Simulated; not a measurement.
Ne3+, configuration [He] 2s2 2p3.

All-electron calculation, scalar-relativistic Kohn-Sham, PBE, spin-polarised, spherical densities, finite nucleus; open shells are filled with parallel spins first; Fermi nuclear charge, rms radius 3.0055 fm. Program: a radial shooting solver on a logarithmic mesh with Libxc functionals.

Energy parts (eV):
| part | energy |
|---|---|
| total | -3383.979 |
| kinetic | 3386.495 |
| electron-nucleus | -7666.531 |
| Hartree | 1184.546 |
| exchange-correlation | -288.489 |

Orbitals (lengths in bohr, moments of r in powers of bohr):
| orbital | occ. | eigenvalue (eV) | <r^2> | <1/r> | <r> |
|---|---|---|---|---|---|
| 1s up | 1 | -915.0511 | 0.03369 | 9.622 | 0.1580 |
| 1s down | 1 | -911.4965 | 0.03343 | 9.647 | 0.1575 |
| 2s up | 1 | -106.3164 | 0.7379 | 1.852 | 0.7886 |
| 2s down | 1 | -97.9176 | 0.7790 | 1.800 | 0.8089 |
| 2p up | 3 | -83.7457 | 0.6879 | 1.751 | 0.7440 |
| 2p down | 0 | -74.9256 | 0.7513 | 1.699 | 0.7745 |

The highest occupied level is 2p up at -83.746 eV. For comparison, the ionisation energy in NIST's Atomic Spectra Database is 97.190 eV (semi-empirical). In exact Kohn-Sham theory the highest level is minus the ionisation energy, but local and semilocal functionals leave it too shallow, through self-interaction and a potential that decays too fast; potentials with the right tail come closer. The density falls to 0.001 e/bohr^3 at r = 2.16 bohr. The electron density at the nucleus is 657.7 e/bohr^3 (large components only). Spin moment in Bohr magnetons: 3. The spin density at the nucleus is -0.180 e/bohr^3 (1s -1.527, 2s 1.347).

Run on one thread of a shared host, so times are rough (Arm Neoverse V1): 0.08 s of CPU time, 0.08 s wall, 16 iterations on 2189 mesh points.
